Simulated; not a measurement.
Polarisability of the polonium ion Po2+, [Hg] 6p2, at imaginary frequency. Method: scalar-relativistic Kohn-Sham, LDA (Slater exchange, Perdew-Wang correlation), spin-polarised, spherical densities, finite nucleus; open shells are filled with parallel spins first (spin-orbit coupling, left out, can overturn this in heavy ions); Fermi nuclear charge, rms radius 5.5628 fm; computed with a radial shooting solver on a logarithmic mesh with Libxc functionals. Response by self-consistent Sternheimer equations with the Hartree and adiabatic LDA kernel, the relativistic mass of each level held fixed and spin-orbit coupling left out.

| w (hartree) | alpha1(iw) (bohr^3) |
|---|---|
| 0.00266 | 16.14 |
| 0.0143 | 16.13 |
| 0.0360 | 16.07 |
| 0.0697 | 15.88 |
| 0.118 | 15.41 |
| 0.186 | 14.48 |
| 0.280 | 12.90 |
| 0.413 | 10.67 |
| 0.605 | 8.093 |
| 0.892 | 5.666 |
| 1.35 | 3.697 |
| 2.12 | 2.211 |
| 3.59 | 1.124 |
| 6.94 | 0.4267 |
| 17.5 | 0.1022 |

Static values: alpha1 = 16.14 bohr^3 (2.391 angstrom^3; uncoupled 26.37).

Run time: the run behind this took 4.5 s of wall time on one thread (processor not recorded).
